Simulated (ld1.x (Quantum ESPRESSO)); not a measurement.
Scattering properties, PAW potential for francium (Fr)

```
Element                 : Fr (Z = 87)
Generator               : ld1.x (Quantum ESPRESSO) 7.5
Type                    : PAW
Functional              : PBEsol
Relativity              : scalar-relativistic
Frozen core             : [Xe] 4f14 5d10
Valence charge          : 9
Reference configuration : 6s2 6p6 7s1 7p0
Partial waves           : 6s (bound): rcut 2.55, rcutus 3.30 bohr; 7s (bound): rcut 2.55, rcutus 3.30 bohr; 6p (bound): rcut 2.95, rcutus 3.30 bohr; 7p (bound, empty): rcut 2.95, rcutus 3.30 bohr; 6d channel at 0.1 Ry: rcut 2.35, rcutus 2.95 bohr; 6d channel at 2.5 Ry: rcut 2.35, rcutus 2.95 bohr
Local potential         : all-electron potential smoothed inside 2.50 bohr (lloc = -2)
Core correction         : Bessel-smoothed model core, default radius (core density twice the valence density)
Augmentation charge     : PSQ, inside the norm-conserving radii
```

The phase is arctan(r·u′/u) with u = r·R(r), unwrapped; energies in Ry, scanned from -4 to 5 Ry. A pole is an energy at which the radial function vanishes at the test radius. The pseudo phase is shifted by a multiple of π to meet the all-electron one at the reference energy, and phase errors are pseudo minus all-electron; the curves can meet again beyond the range given. Levels narrower than the energy grid can be missing from the lists of poles.

```json
{"channel": "s", "radius (bohr)": "3.59", "reference energy (Ry)": "-0.16", "poles, all-electron": "-2.04, 1.99", "poles, pseudo": "-2.04, 1.67, 4.34", "unbroken range about the reference energy with phases within 0.05 rad": "below 1.8", "phase error 1 Ry above the reference energy (rad)": "-0.019"}
{"channel": "p", "radius (bohr)": "3.59", "reference energy (Ry)": "-0.04", "poles, all-electron": "-0.69, 3.26", "poles, pseudo": "-0.69, 3.57", "unbroken range about the reference energy with phases within 0.05 rad": "below 1.1", "phase error 1 Ry above the reference energy (rad)": "+0.026"}
{"channel": "d", "radius (bohr)": "3.59", "reference energy (Ry)": "0.10", "poles, all-electron": "1.00", "poles, pseudo": "1.00", "unbroken range about the reference energy with phases within 0.05 rad": "the whole range", "phase error 1 Ry above the reference energy (rad)": "-0.000"}
```

Phases in the d channel:

```tsv
E (Ry)	all-electron	pseudo
-4.00	1.430	1.429
-3.76	1.425	1.424
-3.52	1.420	1.419
-3.28	1.414	1.413
-3.04	1.407	1.407
-2.80	1.400	1.400
-2.56	1.391	1.391
-2.32	1.382	1.381
-2.08	1.370	1.370
-1.84	1.356	1.356
-1.60	1.339	1.338
-1.36	1.316	1.316
-1.12	1.286	1.285
-0.88	1.242	1.241
-0.64	1.172	1.171
-0.40	1.041	1.041
-0.16	0.718	0.718
0.08	-0.249	-0.249
0.32	-1.102	-1.102
0.56	-1.382	-1.382
0.80	-1.506	-1.506
1.04	-1.581	-1.582
1.28	-1.638	-1.638
1.52	-1.688	-1.689
1.76	-1.742	-1.743
2.00	-1.810	-1.811
2.24	-1.912	-1.912
2.48	-2.101	-2.101
2.72	-2.569	-2.570
2.96	-3.551	-3.558
3.20	-4.152	-4.159
3.44	-4.381	-4.387
3.68	-4.492	-4.498
3.92	-4.557	-4.564
4.16	-4.601	-4.609
4.40	-4.634	-4.642
4.64	-4.660	-4.669
4.88	-4.681	-4.693
```

The calculation behind this took 3.4 s (wall time) on one thread (processor not recorded).
